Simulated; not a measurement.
Species: Np XXXVIII. Configuration: [Kr] 4d10 4f10.

All-electron calculation, Dirac Kohn-Sham, BLYP, spin-unpolarised, spherical densities, finite nucleus; open shells fill j = l - 1/2 first; Fermi nuclear charge, rms radius 5.7436 fm. Program: a radial shooting solver on a logarithmic mesh with Libxc functionals.

Energy parts (Ry):
| part | energy |
|---|---|
| total | -56261.1472 |
| kinetic | 69468.6438 |
| electron-nucleus | -140053.2632 |
| Hartree | 15197.3698 |
| exchange-correlation | -873.8975 |

Orbitals (lengths in bohr, moments of r in powers of bohr; r(max) is where P^2 peaks):
\begin{tabular}{lrrrrrr}
orbital & occ. & eigenvalue (Ry) & <r^2> & <r> & r(max) & <r^4> \\ \hline
1s1/2 & 2 & -8825.647 & 0.0002542 & 0.01344 & 0.007972 & 1.853e-07 \\
2s1/2 & 2 & -1733.768 & 0.003734 & 0.05560 & 0.04777 & 0.00002496 \\
2p1/2 & 2 & -1677.938 & 0.002563 & 0.04492 & 0.03396 & 0.00001419 \\
2p3/2 & 4 & -1380.778 & 0.003725 & 0.05528 & 0.04302 & 0.00002728 \\
3s1/2 & 2 & -509.5927 & 0.02404 & 0.1445 & 0.1347 & 0.0008773 \\
3p1/2 & 2 & -483.8823 & 0.02154 & 0.1355 & 0.1245 & 0.0007400 \\
3p3/2 & 4 & -414.8085 & 0.02755 & 0.1539 & 0.1424 & 0.001185 \\
3d3/2 & 4 & -373.7398 & 0.02061 & 0.1326 & 0.1094 & 0.0007446 \\
3d5/2 & 6 & -359.7666 & 0.02220 & 0.1380 & 0.1141 & 0.0008512 \\
4s1/2 & 2 & -195.7414 & 0.1066 & 0.3073 & 0.2963 & 0.01610 \\
4p1/2 & 2 & -184.0225 & 0.1053 & 0.3043 & 0.2915 & 0.01604 \\
4p3/2 & 4 & -164.6729 & 0.1287 & 0.3369 & 0.3241 & 0.02369 \\
4d3/2 & 4 & -145.9519 & 0.1243 & 0.3291 & 0.3099 & 0.02313 \\
4d5/2 & 6 & -142.2542 & 0.1311 & 0.3383 & 0.3189 & 0.02561 \\
4f5/2 & 6 & -118.1409 & 0.1145 & 0.3159 & 0.2651 & 0.02153 \\
4f7/2 & 4 & -117.0935 & 0.1173 & 0.3200 & 0.2688 & 0.02251 \\
\end{tabular}

The highest occupied level is 4f7/2 at -1593.1 eV. The electron density at the nucleus is 6.743e+06 e/bohr^3. Summed over all electrons, <r^2> = 3.824 bohr^2, which gives a Langevin (diamagnetic) susceptibility term of -3.03 x 10^-6 cm^3/mol. The density falls to 0.001 e/bohr^3 at r = 1.03 bohr.

The run behind this took 0.12 s of wall time on one thread (processor not recorded).
